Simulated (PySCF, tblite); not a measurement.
Species: C₄H₇P₂Si (charge -1).
SMILES with atom numbers: `[CH3:1][c:2]1[cH:3][p:4][c:5]([SiH3:6])[p-:7]1` (hydrogens: H8, H9, H10 on C1; H11 on C3; H12, H13, H14 on Si6)

Structure optimised with GFN2-xTB, isolated species.

(1) List the bond lengths and angles at this level.

## Answers

(1) 
```tsv
bond	length (Å)	order
C1–C2	1.505	single
C2–C3	1.374	aromatic
C3–P4	1.739	aromatic
P4–C5	1.745	aromatic
C5–Si6	1.861	single
C5–P7	1.745	aromatic
C2–P7	1.753	aromatic
C1–H8, C1–H9, C1–H10	1.092	single
C3–H11	1.086	single
Si6–H12, Si6–H13, Si6–H14	1.475	single
```

Bonds in one row agree within 0.01 Å and their mean is given. Orders are formal, as drawn. A selection of angles:
```tsv
angle	degrees
C2–C1–H8	110.9
C2–C1–H10	110.2
H8–C1–H9	107.8
H9–C1–H10	108.6
C1–C2–C3	122.0
C1–C2–P7	121.8
C3–C2–P7	116.2
C2–C3–P4	118.2
C2–C3–H11	121.6
P4–C3–H11	120.2
C3–P4–C5	94.4
P4–C5–Si6	121.9
P4–C5–P7	116.5
Si6–C5–P7	121.6
C5–Si6–H12	114.1
C5–Si6–H13	111.4
H12–Si6–H13	106.0
H13–Si6–H14	106.7
C2–P7–C5	94.8
```

C2 (substituted aromatic carbon) is planar (angles 122.0°, 121.8° and 116.2°, sum 360.0°, 0.00 Å off the plane of its three neighbours). The C–C distances run from 1.374 Å (C2–C3, aromatic) to 1.505 Å (C1–C2, drawn single), a spread of 0.131 Å. The 5-membered ring C2–C3–P4–C5–P7 has internal angles of 94.4° to 118.2° (sum 540°, against 540° for a flat polygon); it is planar, 0.00 Å rms from its mean plane, widest ring torsion 0°. Si6 (SiH3 silicon) is distorted tetrahedral (angles from 105.1° to 114.1°). C5 (substituted aromatic carbon) is planar (angles 121.9°, 121.6° and 116.5°, sum 360.0°, 0.00 Å off the plane of its three neighbours). The 7 heavy atoms lie in one plane (0.002 Å rms). C3 (aromatic CH carbon) is planar (angles 121.6°, 120.2° and 118.2°, sum 360.0°, 0.00 Å off the plane of its three neighbours).

GFN2-xTB frequencies show an imaginary mode (20i cm⁻¹), so the point is no minimum at that level. 2 starts were optimised and ended at 0.00 and 0.29 kcal/mol (GFN2-xTB); the lowest of these is shown.

These are computed values.

Cost: one of the runs behind this, the PBE0/pcSseg-1 NMR shielding run (14 atoms in its input), took 25 s of wall time on one thread (processor not recorded).
